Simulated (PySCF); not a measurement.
RuCp(CO)2(CH2Ph), C14H12O2Ru (singlet state).
Bonds: Ru1–C2, Ru1–C3, Ru1–C4, Ru1–C5, Ru1–C6, Ru1–C12, Ru1–C14, Ru1–C16, C2–C3, C2–C6, C3–C4, C4–C5, C5–C6, C12–O13, C14–O15, C16–C17, C17–C18, C17–C22, C18–C19, C19–C20, C20–C21, C21–C22. Hydrogens: H7 on C2; H8 on C3; H9 on C4; H10 on C5; H11 on C6; H23, H24 on C16; H25 on C18; H26 on C19; H27 on C20; H28 on C21; H29 on C22.

Computed by this run: PBE0-D3(BJ)/def2-SVP geometry optimisation, gas phase, def2 core potentials past Kr (PySCF); density fitting, grid level 1; the optimiser is geomeTRIC in internal coordinates, started from a GFN2-xTB structure with every atom displaced at random (about 0.03 Å).

Geometry at step 4:
```
atom  x, y, z in Å
Ru1     0.0812    0.7918    1.1994
C2     -0.2634    2.1156    3.0055
C3      0.8082    1.2362    3.3026
C4      0.3085   -0.1161    3.2540
C5     -1.0785   -0.0387    2.9498
C6     -1.4388    1.3239    2.7678
H7     -0.2022    3.2031    2.9853
H8      1.8337    1.5305    3.5339
H9      0.8343   -1.0226    3.5498
H10    -1.7566   -0.8884    2.8844
H11    -2.4434    1.7003    2.5839
C12     1.7142    0.5841    0.3452
O13     2.7475    0.5117   -0.1565
C14    -0.4531    1.9874   -0.1094
O15    -0.8115    2.7803   -0.8601
C16    -0.7752   -0.8005    0.0363
C17    -0.2950   -0.9592   -1.3644
C18    -0.9048   -0.3164   -2.4541
C19    -0.4054   -0.4738   -3.7422
C20     0.7127   -1.2772   -3.9810
C21     1.3432   -1.9354   -2.9299
C22     0.8231   -1.7551   -1.6499
H23    -1.8592   -0.6178    0.0602
H24    -0.5653   -1.7098    0.6185
H25    -1.7833    0.3157   -2.2851
H26    -0.8991    0.0276   -4.5799
H27     1.0868   -1.3860   -5.0010
H28     2.2078   -2.5812   -3.1115
H29     1.3139   -2.2722   -0.8211
```

**Question.** What forces act on the atoms?

**Answer.** 
```json
{"atom": "Ru1", "Fx (eV/Å)": "-0.091", "Fy (eV/Å)": "0.225", "Fz (eV/Å)": "-0.278"}
{"atom": "C2", "Fx (eV/Å)": "0.144", "Fy (eV/Å)": "-0.040", "Fz (eV/Å)": "0.052"}
{"atom": "C3", "Fx (eV/Å)": "-0.055", "Fy (eV/Å)": "-0.173", "Fz (eV/Å)": "-0.084"}
{"atom": "C4", "Fx (eV/Å)": "-0.097", "Fy (eV/Å)": "0.224", "Fz (eV/Å)": "0.263"}
{"atom": "C5", "Fx (eV/Å)": "-0.089", "Fy (eV/Å)": "0.015", "Fz (eV/Å)": "0.139"}
{"atom": "C6", "Fx (eV/Å)": "0.031", "Fy (eV/Å)": "-0.117", "Fz (eV/Å)": "0.270"}
{"atom": "H7", "Fx (eV/Å)": "-0.026", "Fy (eV/Å)": "-0.016", "Fz (eV/Å)": "-0.053"}
{"atom": "H8", "Fx (eV/Å)": "-0.087", "Fy (eV/Å)": "-0.017", "Fz (eV/Å)": "-0.027"}
{"atom": "H9", "Fx (eV/Å)": "0.118", "Fy (eV/Å)": "0.038", "Fz (eV/Å)": "-0.180"}
{"atom": "H10", "Fx (eV/Å)": "0.003", "Fy (eV/Å)": "0.000", "Fz (eV/Å)": "-0.110"}
{"atom": "H11", "Fx (eV/Å)": "0.020", "Fy (eV/Å)": "0.003", "Fz (eV/Å)": "-0.103"}
{"atom": "C12", "Fx (eV/Å)": "0.418", "Fy (eV/Å)": "-0.110", "Fz (eV/Å)": "-0.137"}
{"atom": "O13", "Fx (eV/Å)": "-0.344", "Fy (eV/Å)": "-0.004", "Fz (eV/Å)": "0.190"}
{"atom": "C14", "Fx (eV/Å)": "-0.057", "Fy (eV/Å)": "0.069", "Fz (eV/Å)": "-0.019"}
{"atom": "O15", "Fx (eV/Å)": "0.057", "Fy (eV/Å)": "-0.115", "Fz (eV/Å)": "0.048"}
{"atom": "C16", "Fx (eV/Å)": "0.054", "Fy (eV/Å)": "0.056", "Fz (eV/Å)": "-0.034"}
{"atom": "C17", "Fx (eV/Å)": "0.112", "Fy (eV/Å)": "0.034", "Fz (eV/Å)": "-0.174"}
{"atom": "C18", "Fx (eV/Å)": "-0.103", "Fy (eV/Å)": "0.041", "Fz (eV/Å)": "0.167"}
{"atom": "C19", "Fx (eV/Å)": "0.075", "Fy (eV/Å)": "-0.067", "Fz (eV/Å)": "-0.097"}
{"atom": "C20", "Fx (eV/Å)": "-0.015", "Fy (eV/Å)": "0.092", "Fz (eV/Å)": "-0.379"}
{"atom": "C21", "Fx (eV/Å)": "-0.496", "Fy (eV/Å)": "0.325", "Fz (eV/Å)": "0.093"}
{"atom": "C22", "Fx (eV/Å)": "0.405", "Fy (eV/Å)": "-0.469", "Fz (eV/Å)": "0.364"}
{"atom": "H23", "Fx (eV/Å)": "-0.029", "Fy (eV/Å)": "-0.010", "Fz (eV/Å)": "-0.042"}
{"atom": "H24", "Fx (eV/Å)": "0.030", "Fy (eV/Å)": "-0.005", "Fz (eV/Å)": "-0.038"}
{"atom": "H25", "Fx (eV/Å)": "0.037", "Fy (eV/Å)": "-0.035", "Fz (eV/Å)": "-0.017"}
{"atom": "H26", "Fx (eV/Å)": "0.027", "Fy (eV/Å)": "0.002", "Fz (eV/Å)": "0.035"}
{"atom": "H27", "Fx (eV/Å)": "0.011", "Fy (eV/Å)": "-0.012", "Fz (eV/Å)": "-0.053"}
{"atom": "H28", "Fx (eV/Å)": "-0.053", "Fy (eV/Å)": "0.074", "Fz (eV/Å)": "0.098"}
{"atom": "H29", "Fx (eV/Å)": "0.001", "Fy (eV/Å)": "-0.009", "Fz (eV/Å)": "0.105"}
```

The largest, 0.72 eV/Å, acts on C22; the rms over all components is 0.155 eV/Å. The forces sum to zero within rounding, as they must for an isolated molecule in no field.

**Question.** Give the force on C22 in Eh/bohr and in nN.

**Answer.** 0.718 eV/Å ÷ 51.422 = 0.01397 Eh/bohr, and 0.718 eV/Å × 1.602 = 1.15 nN.

**Question.** How far is this geometry from the end of the optimisation?

**Answer.** 0.060 eV above it, and 0.082 Å rms away after alignment. The bonds farthest from their final lengths, with half the difference of the two atoms' forces along the bond (positive lengthens):

```json
{"bond": "Ru1–C6", "now (Å)": "2.248", "final (Å)": "2.267", "force along bond (eV/Å)": "+0.11"}
{"bond": "Ru1–C5", "now (Å)": "2.258", "final (Å)": "2.273", "force along bond (eV/Å)": "+0.20"}
{"bond": "C3–C4", "now (Å)": "1.442", "final (Å)": "1.436", "force along bond (eV/Å)": "-0.18"}
{"bond": "Ru1–C3", "now (Å)": "2.269", "final (Å)": "2.264", "force along bond (eV/Å)": "+0.06"}
{"bond": "Ru1–C16", "now (Å)": "2.150", "final (Å)": "2.146", "force along bond (eV/Å)": "-0.03"}
{"bond": "Ru1–C4", "now (Å)": "2.258", "final (Å)": "2.261", "force along bond (eV/Å)": "+0.25"}
```

The angle farthest from its final value is Ru1–C4–H9, 129.1° against 124.0°.

Of the 2 listed bonds off by 0.010 Å or more, this force points towards the final length in 2.

The cost below is that of the whole optimisation. On 2 threads of an Intel Xeon 6975P-C (shared host), this took 11 min wall, 26 min CPU and 3.2 GiB of memory at its peak.
